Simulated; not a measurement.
The numbers below are computed, except where a source is named.
Spin polarisation of the 6p5 shell in Ra3+. Start: [Hg] 6p(up 2.5, down 2.5); electrons of 6p are moved from spin down to spin up, other shells keep equal spins. Code: a radial shooting solver on a logarithmic mesh with Libxc functionals. Model: scalar-relativistic Kohn-Sham, r2SCAN, spin-polarised, spherical densities, finite nucleus; meta-GGA in the generalised Kohn-Sham scheme; Fermi nuclear charge, rms radius of each element as measured or else 0.836 A^(1/3) + 0.57 fm.

[
 {"moment (Bohr magnetons)": "0", "E - E(0) (eV)": "0.000", "e(6p up) (eV)": "-39.434", "e(6p down) (eV)": "-39.434", "6s down minus up (eV)": "0.000", "5d down minus up (eV)": "0.000"},
 {"moment (Bohr magnetons)": "0.25", "E - E(0) (eV)": "-0.016", "e(6p up) (eV)": "-39.561", "e(6p down) (eV)": "-39.302", "6s down minus up (eV)": "0.235", "5d down minus up (eV)": "0.036"},
 {"moment (Bohr magnetons)": "0.5", "E - E(0) (eV)": "-0.065", "e(6p up) (eV)": "-39.684", "e(6p down) (eV)": "-39.166", "6s down minus up (eV)": "0.471", "5d down minus up (eV)": "0.073"},
 {"moment (Bohr magnetons)": "0.75", "E - E(0) (eV)": "-0.146", "e(6p up) (eV)": "-39.802", "e(6p down) (eV)": "-39.024", "6s down minus up (eV)": "0.707", "5d down minus up (eV)": "0.109"},
 {"moment (Bohr magnetons)": "1", "E - E(0) (eV)": "-0.259", "e(6p up) (eV)": "-39.916", "e(6p down) (eV)": "-38.877", "6s down minus up (eV)": "0.944", "5d down minus up (eV)": "0.146"}
]

At moment 1 the spin-polarisation energy is -0.259 eV and the 6p exchange splitting 1.039 eV, that is 1.039 eV per Bohr magneton; E = -I m^2/4 would give I = 1.037 eV.

Run times: 5 timed runs behind this took 0.3 to 0.33 s of wall time each (median 0.32 s), on one thread (processor not recorded).
